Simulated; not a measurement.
All values below come from frozen-core CCSD(T)/def2-TZVPP // PBE0-D3(BJ)/def2-TZVP. The geometry is that of the parent before the electron was removed.

Input:
```yaml
crystal:
  periodic: [false, false, false]
  atoms:
    - { symbol: C, position_ang: [1.566382, 0.136249, 0.12395] }
    - { symbol: C, position_ang: [0.35305, -0.275573, -0.100864] }
    - { symbol: C, position_ang: [-0.861759, -0.671819, -0.319154] }
    - { symbol: Se, position_ang: [-2.442974, 0.332459, 0.036469] }
    - { symbol: H, position_ang: [2.057433, -0.047464, 1.075084] }
    - { symbol: H, position_ang: [2.130092, 0.672049, -0.634138] }
    - { symbol: H, position_ang: [-1.073883, -1.649064, -0.739451] }
    - { symbol: H, position_ang: [-1.728341, 1.503165, 0.558106] }
basis:
  gaussian: { orbitals: def2-TZVPP }
correlation:
  method: ccsd_t
total_charge: 1
magnetization:
  spin_polarized: true
  initial_magnetization: 1
```

Output:

```
WARN dft: RAYON_NUM_THREADS=2 ignored (pool sized by the plan → 2); use --threads N
Functional definition: HF
1208 factors; integrals over basis functions are off by at most 8.0e-4 eV
mean field evaluation 1: about -68443.5887 eV, gradient 3.0e1 eV
mean field evaluation 2: about -68443.5977 eV, gradient 3.0e1 eV
mean field evaluation 4: about -68449.2042 eV, gradient 4.3e0 eV
mean field evaluation 8: about -68449.3909 eV, gradient 4.0e-1 eV
mean field evaluation 16: about -68449.4269 eV, gradient 4.3e-2 eV
mean field evaluation 32: about -68449.3995 eV, gradient 3.2e-1 eV
mean field evaluation 64: about -68449.3737 eV, gradient 8.4e-1 eV
mean field evaluation 96: about -68448.3074 eV, gradient 1.5e0 eV
mean field evaluation 128: about -68447.1814 eV, gradient 1.2e1 eV
mean field evaluation 160: about -68444.9273 eV, gradient 2.4e0 eV
mean field evaluation 192: about -68443.4662 eV, gradient 2.5e1 eV
mean field evaluation 224: about -68444.4476 eV, gradient 2.7e-2 eV
mean field evaluation 256: about -68446.3774 eV, gradient 1.1e1 eV
mean field evaluation 288: about -68444.4223 eV, gradient 3.0e-1 eV
mean field evaluation 320: about -68444.5347 eV, gradient 3.4e-2 eV
mean field evaluation 352: about -68443.5730 eV, gradient 1.1e0 eV
mean field evaluation 384: about -68444.2225 eV, gradient 1.2e1 eV
mean field -68449.42712426 eV, -2515.4700501284 hartree, gradient 2.3e-6 eV, S^2 0.931348; 8 other end points of the search recorded, 0 dependent functions left out
determinant -68449.42712426 eV, -2515.4700501284 hartree, with singles and doubles -68469.64636203 eV, -2516.2130934114 hartree
determinant -68448.33907518 eV, -2515.4300650624 hartree, with singles and doubles -68468.19970798 eV, -2516.1599298556 hartree
12 core orbitals not correlated
reference -68449.42712426 eV, -2515.4700501284 hartree; 16, 15 occupied and 169, 170 virtual orbitals, 1208 factors
second order -18.99912992 eV of doubles, -0.00000000 eV of singles
cycle   1  -20.00088347 eV  change    -1.2e0 eV  update   2.7e-2
cycle   2  -20.04431927 eV  change   -4.3e-2 eV  update   6.4e-3
cycle   3  -20.04247743 eV  change    1.8e-3 eV  update   3.1e-3
cycle   4  -20.04494906 eV  change   -2.5e-3 eV  update   1.8e-3
cycle   5  -20.04771409 eV  change   -2.8e-3 eV  update   9.5e-4
cycle   6  -20.04879734 eV  change   -1.1e-3 eV  update   4.3e-4
cycle   7  -20.04932443 eV  change   -5.3e-4 eV  update   1.4e-4
cycle   8  -20.04945176 eV  change   -1.3e-4 eV  update   6.9e-5
cycle   9  -20.04945869 eV  change   -6.9e-6 eV  update   3.9e-5
cycle  10  -20.04944910 eV  change    9.6e-6 eV  update   2.2e-5
perturbative correction -0.95607803 eV, -0.0351352195 hartree
Total energy: -68470.43265139 eV, -2516.2419890124 hartree
```

Cost: very roughly 22 core-minutes.
